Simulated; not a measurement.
Neutral thorium inside a hard spherical wall (all orbitals vanish at R), configuration held at [Rn] 6d2 7s2 and not refilled when levels cross. Calculated with a radial shooting solver on a logarithmic mesh with Libxc functionals: scalar-relativistic Kohn-Sham, PBEsol, spin-polarised, spherical densities, point nucleus; open shells are filled with parallel spins first (spin-orbit coupling, left out, can overturn this in heavy ions). Eigenvalues in eV for spin up, with the zero of energy where the potential of the charges vanishes at infinity; a dash marks a level that is unbound or too diffuse for the functional's potential to be trusted. A positive occupied level is held by the wall or, in an anion where self-interaction has pushed it up, behind a barrier. The pressure on the wall is -dE/dV.

| R (bohr) | E (hartree) | kinetic (hartree) | e(6s) | e(6p) | e(7s) | e(6d) | e(7p, empty) | e(7d, empty) | pressure (GPa) |
|---|---|---|---|---|---|---|---|---|---|
| free | -26441.0660 | 30855.166 | -46.033 | -23.574 | -4.745 | -3.468 | -1.369 | - | 0 |
| 15 | -26441.0660 | 30855.167 | -46.031 | -23.573 | -4.744 | -3.467 | -1.358 | 1.083 | 0.000128 |
| 10 | -26441.0636 | 30855.189 | -45.895 | -23.441 | -4.640 | -3.353 | -1.055 | 2.954 | 0.0573 |
| 6 | -26440.9191 | 30855.988 | -43.266 | -20.979 | -1.874 | -1.025 | 3.909 | 14.202 | 10.0 |
| 4 | -26439.6142 | 30861.630 | -35.168 | -13.494 | 13.799 | 8.615 | 27.199 | 49.742 | 278 |
| 3 | -26434.8508 | 30880.278 | -20.772 | 2.278 | 55.810 | 31.551 | 80.879 | 118.25 | 2610 |
| 1.5 | -26309.0304 | 31271.975 | 208.42 | 283.34 | 658.43 | 379.22 | 750.21 | 847.24 | 369000 |

Cost: 7 timed runs behind this needed 0.42 to 0.48 s of wall time each (median 0.44 s), on one thread (processor not recorded).
